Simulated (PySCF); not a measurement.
## TDDFT excited states: C6H18O2Zn

ZnMe2(OMe2)2, C6H18O2Zn (singlet state).
SMILES: `C[O](C)->[Zn]([CH3])([CH3])<-[O](C)C`

Method: TDDFT CAM-B3LYP/def2-SVPD, vertical, gas phase, core orbitals frozen in the response (PySCF 2.14.0, density-fitted response routines). Geometry: PBE0-D3(BJ)/def2-SVP; no solvent, vibrations or thermal averaging.

Predict the UV-vis stick spectrum at this level.

```json
{"state": "S1", "E (eV)": "5.99", "λ (nm)": "207.1", "ν̃ (cm⁻¹)": "48290", "f": "0.131", "|μ| (D)": "2.40", "main configurations (H = HOMO, L = LUMO)": "H→L (71%), H→L+3 (17%)"}
{"state": "S2", "E (eV)": "6.34", "λ (nm)": "195.5", "ν̃ (cm⁻¹)": "51140", "f": "0.0001", "|μ| (D)": "0.05", "main configurations (H = HOMO, L = LUMO)": "H→L+1 (55%), H→L+4 (20%)"}
{"state": "S3", "E (eV)": "6.54", "λ (nm)": "189.6", "ν̃ (cm⁻¹)": "52760", "f": "0.0003", "|μ| (D)": "0.12", "main configurations (H = HOMO, L = LUMO)": "H→L+2 (53%), H-1→L (26%)"}
{"state": "S4", "E (eV)": "6.76", "λ (nm)": "183.3", "ν̃ (cm⁻¹)": "54550", "f": "0.013", "|μ| (D)": "0.72", "main configurations (H = HOMO, L = LUMO)": "H→L+3 (59%), H→L (17%), H→L+7 (11%)"}
{"state": "S5", "E (eV)": "7.18", "λ (nm)": "172.7", "ν̃ (cm⁻¹)": "57910", "f": "0.0024", "|μ| (D)": "0.30", "main configurations (H = HOMO, L = LUMO)": "H-1→L (31%), H→L+2 (31%), H→L+1 (13%)"}
{"state": "S6", "E (eV)": "7.25", "λ (nm)": "171.0", "ν̃ (cm⁻¹)": "58490", "f": "0.012", "|μ| (D)": "0.66", "main configurations (H = HOMO, L = LUMO)": "H→L+4 (33%), H-1→L (21%), H→L+1 (20%)"}
{"state": "S7", "E (eV)": "7.31", "λ (nm)": "169.6", "ν̃ (cm⁻¹)": "58960", "f": "0.018", "|μ| (D)": "0.81", "main configurations (H = HOMO, L = LUMO)": "H-1→L+1 (50%), H-1→L+4 (11%)"}
{"state": "S8", "E (eV)": "7.44", "λ (nm)": "166.6", "ν̃ (cm⁻¹)": "60010", "f": "0.076", "|μ| (D)": "1.64", "main configurations (H = HOMO, L = LUMO)": "H→L+7 (57%)"}
{"state": "S9", "E (eV)": "7.46", "λ (nm)": "166.2", "ν̃ (cm⁻¹)": "60160", "f": "0.013", "|μ| (D)": "0.67", "main configurations (H = HOMO, L = LUMO)": "H→L+8 (26%), H→L+6 (23%), H-1→L+3 (17%)"}
{"state": "S10", "E (eV)": "7.54", "λ (nm)": "164.5", "ν̃ (cm⁻¹)": "60790", "f": "0.045", "|μ| (D)": "1.26", "main configurations (H = HOMO, L = LUMO)": "H→L+5 (49%), H→L+4 (15%), H-1→L+2 (10%)"}
{"state": "S11", "E (eV)": "7.60", "λ (nm)": "163.2", "ν̃ (cm⁻¹)": "61280", "f": "0.0003", "|μ| (D)": "0.10", "main configurations (H = HOMO, L = LUMO)": "H-1→L+3 (33%), H→L+6 (27%), H-3→L (10%)"}
{"state": "S12", "E (eV)": "7.76", "λ (nm)": "159.7", "ν̃ (cm⁻¹)": "62620", "f": "0.0012", "|μ| (D)": "0.20", "main configurations (H = HOMO, L = LUMO)": "H-2→L (23%), H→L+9 (17%), H-1→L+2 (17%)"}
{"state": "S13", "E (eV)": "7.78", "λ (nm)": "159.3", "ν̃ (cm⁻¹)": "62760", "f": "0.011", "|μ| (D)": "0.62", "main configurations (H = HOMO, L = LUMO)": "H-2→L (20%), H-1→L+2 (17%), H→L+10 (14%)"}
{"state": "S14", "E (eV)": "7.93", "λ (nm)": "156.4", "ν̃ (cm⁻¹)": "63930", "f": "0.035", "|μ| (D)": "1.08", "main configurations (H = HOMO, L = LUMO)": "H→L+9 (19%), H→L+6 (18%), H→L+8 (14%)"}
{"state": "S15", "E (eV)": "7.95", "λ (nm)": "156.0", "ν̃ (cm⁻¹)": "64100", "f": "0.040", "|μ| (D)": "1.15", "main configurations (H = HOMO, L = LUMO)": "H→L+9 (23%), H→L+6 (15%), H→L+8 (12%)"}
```

Triplets (Tamm–Dancoff): T1 5.66 eV, H→L (56%), H→L+3 (24%); T2 6.21 eV, H→L+1 (43%), H→L+4 (25%); T3 6.33 eV, H→L+2 (44%), H-1→L (23%), H→L+8 (12%); T4 6.69 eV, H→L+3 (48%), H→L (26%), H→L+7 (11%).

The lowest singlet comes at 207 nm (578 kJ/mol) in the ultraviolet; it is of moderate strength; its leading configuration is HOMO→LUMO (71%). The lowest level is also the most intense of those listed (f = 0.131). For S1 the Löwdin share of zinc is 17% in HOMO and at most 9% in LUMO. The listed states span 1.96 eV, and the widest gap between neighbours is 0.42 eV (S4 to S5). Of the 15 states listed, 10 reach f = 0.01 and 3 stay under 0.0005. Orbital energies (eV): HOMO-3 -9.85, HOMO-2 -9.64, HOMO-1 -8.42, HOMO -7.43, LUMO 1.03, LUMO+1 1.46, LUMO+2 1.74. Only the lowest 15 singlets were computed, as vertical energies without vibronic structure.

Time: 2.1 min wall, 4.6 min CPU (grids of density and orbitals included); peak memory 2.9 GiB. Hardware: 2 threads of an Intel Xeon 6975P-C, on a shared host.
